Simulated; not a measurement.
Lr, 103 electrons, occupied as [Rn] 5f14 7s2 7p1.

Method: scalar-relativistic Kohn-Sham, PBE, spin-polarised, spherical densities, finite nucleus; open shells are filled with parallel spins first (spin-orbit coupling, left out, can overturn this in heavy ions); Fermi nuclear charge, rms radius 5.95 fm (estimated from 0.836 A^(1/3) + 0.57 fm); computed with a radial shooting solver on a logarithmic mesh with Libxc functionals.

Energy parts (eV):
part                       energy
total                 -1020208.87
kinetic                1268168.82
electron-nucleus      -2645577.94
Hartree                 373034.99
exchange-correlation    -15834.74

Orbitals (lengths in bohr, moments of r in powers of bohr):
orbital  occ.  eigenvalue (eV)   <1/r>      <r^2>
1s up       1        -153750.3   153.0  0.0001869
1s down     1        -153750.3   153.0  0.0001869
2s up       1        -30086.23   36.15   0.002748
2s down     1        -30086.23   36.15   0.002748
2p up       3        -23832.49   27.99   0.002640
2p down     3        -23832.49   27.99   0.002640
3s up       1        -7861.660   13.14    0.01768
3s down     1        -7861.659   13.14    0.01768
3p up       3        -6168.360   10.90    0.02000
3p down     3        -6168.359   10.90    0.02000
3d up       5        -4950.039   9.952    0.01685
3d down     5        -4950.038   9.952    0.01685
4s up       1        -2130.556   5.761    0.07974
4s down     1        -2130.554   5.761    0.07974
4p up       3        -1580.226   4.888    0.09656
4p down     3        -1580.224   4.888    0.09656
4d up       5        -1115.818   4.402     0.1042
4d down     5        -1115.816   4.402     0.1042
4f up       7        -655.3595   4.060    0.09721
4f down     7        -655.3575   4.060    0.09721
5s up       1        -500.0174   2.685     0.3204
5s down     1        -500.0134   2.685     0.3204
5p up       3        -321.9521   2.259     0.4182
5p down     3        -321.9491   2.259     0.4182
5d up       5        -160.6397   1.903     0.5595
5d down     5        -160.6354   1.903     0.5595
5f up       7         -14.3343   1.347      1.196
5f down     7         -14.3216   1.347      1.193
6s up       1         -73.2279   1.137      1.537
6s down     1         -73.2081   1.137      1.537
6p up       3         -32.3519  0.8607      2.549
6p down     3         -32.3283  0.8610      2.545
6d up       0          -3.0458  0.4484      10.55
6d down     0          -2.7912  0.4621      9.747
7s up       1          -6.6834  0.3713      12.81
7s down     1          -6.2993  0.3785      12.40
7p up       1          -2.1195  0.2399      30.29
7p down     0          -1.5446  0.2418      30.00

The highest occupied level is 7p up at -2.120 eV. The configuration is held as typed, so some empty levels lie below it. For comparison, the ionisation energy in NIST's Atomic Spectra Database is 4.96 eV (measured). In exact Kohn-Sham theory the highest level is minus the ionisation energy, but local and semilocal functionals leave it too shallow, through self-interaction and a potential that decays too fast; potentials with the right tail come closer. Spin moment in Bohr magnetons: 1. The spin density at the nucleus is -25.21 e/bohr^3 (1s -0.29, 2s 0.06, 3s 0.10, 4s 0.02, 5s 0.17, 6s -0.39, 7s -24.88). Summed over all electrons, <r^2> = 102.8 bohr^2, which gives a Langevin (diamagnetic) susceptibility term of -81.4 x 10^-6 cm^3/mol. The density falls to 0.001 e/bohr^3 at r = 5.29 bohr. The electron density at the nucleus is 1.782e+07 e/bohr^3 (large components only).

Timing: the calculation behind this took 0.5 s of wall time on one thread (processor not recorded).
